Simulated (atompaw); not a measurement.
# europium (Eu): PAW (atompaw) pseudisation with PBE, scalar-relativistic reference atom.

- Element: Eu (Z = 63)
- Generator: atompaw 4.2.0.5
- Type: PAW
- Functional: PBE
- Relativity: scalar-relativistic
- Frozen core: [Kr] 4d10 4f6
- Valence charge: 11
- Reference configuration: 5s2 5p6 5d1 6s1 6p0 (charge +1)
- Partial waves: 5s (bound): rc 1.65 bohr; 6s (bound): rc 2.40 bohr; 5p (bound): rc 2.60 bohr; 6p (bound, empty): rc 2.20 bohr; 5d (bound): rc 3.00 bohr; 5d channel at 0.4 Ry: rc 3.00 bohr
- Local potential: ultrasoft scheme with l = 3 at 0 Ry, radius 2.90 bohr
- Core correction: smooth core density matched at 1.60 bohr
- Augmentation charge: sinc compensation charge, radius 2.70 bohr; PAW radius 3.00 bohr; waves and projectors: custom polynom2 7 10 vanderbiltortho

All-electron outer shells of the reference configuration (PBE, scalar-relativistic, ld1.x):

```csv
shell,level (eV),outermost node (bohr),outermost maximum (bohr)
5s,-54.50,0.67,1.21
5p,-32.90,0.72,1.38
4f,-14.63,–,0.59
6s,-9.15,1.63,3.26
5d,-8.46,0.81,1.95
6p,-5.69,1.93,4.13
```

What the tests gave:

```json
{
 "Cutoffs needed": "25 Ry and 60 Ry (the cutoffs (Ry, on a coarse ladder) from which the occupation-weighted sum of valence levels, in a spherical-Bessel basis at the reference potential, stays within 10 and 1 mRy of its value at 400 Ry)",
 "Ghost test": "no extra level below or beside the all-electron valence levels (s, p, d, f tested) (spherical-Bessel basis up to 400 Ry, 20 bohr box)",
 "Lowest eigenvalue of the overlap operator": "0.38 (s channel)",
 "Overlap eigenvalues printed by atompaw (projector basis)": "0.292, 2.06, 10, 27, 224, 295",
 "Share of each valence orbital outside the PAW sphere": "5s 0 %, 6s 71 %, 5p 2 %, 6p 89 %, 5d 29 %"
}
```

Generation and tests took about 19 s on one core of a shared server CPU.
